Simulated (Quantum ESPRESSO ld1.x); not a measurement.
The numbers below are computed, except where a source is named.
Fr4+, configuration [Hg] 6p3. Level of theory: scalar-relativistic Kohn-Sham, revPBE, spin-unpolarised, spherical densities, point nucleus (ld1.x of Quantum ESPRESSO 7.5).

Unscreened Slater integrals over Kohn-Sham orbitals (eV).

integral     value
F0(6p,6p)   12.182
F2(6p,6p)   6.7314
F0(6p,6s)   13.158
G1(6p,6s)   8.3679
F0(6p,5d)   14.728
F2(6p,5d)   5.0676
G1(6p,5d)   1.6797
G3(6p,5d)   1.5587
F0(6p,5p)   15.113
F2(6p,5p)   4.2351
G0(6p,5p)  0.74767
G2(6p,5p)   1.0309
F0(6p,5s)   15.323
G1(6p,5s)   1.2015
F0(6s,6s)   14.561
F0(6s,5d)   17.060
G2(6s,5d)   3.2303
F0(6s,5p)   17.642
G1(6s,5p)   1.5320
F0(6s,5s)   17.944
G0(6s,5s)  0.90944
F0(5d,5d)   23.866
F2(5d,5d)   12.653
F4(5d,5d)   8.5696
F0(5d,5p)   25.958
F2(5d,5p)   13.471
G1(5d,5p)   16.672
G3(5d,5p)   10.477
F0(5d,5s)   27.050
G2(5d,5s)   11.509
F0(5p,5p)   28.866
F2(5p,5p)   15.608
F0(5p,5s)   30.509
G1(5p,5s)   20.325
F0(5s,5s)   32.586

Derived for the open shells (J is the average intra-shell exchange parameter used in DFT+U). 6p: J = F2/5 = 1.346 eV.

The calculation behind this took 0.81 s of wall time on one thread (processor not recorded).
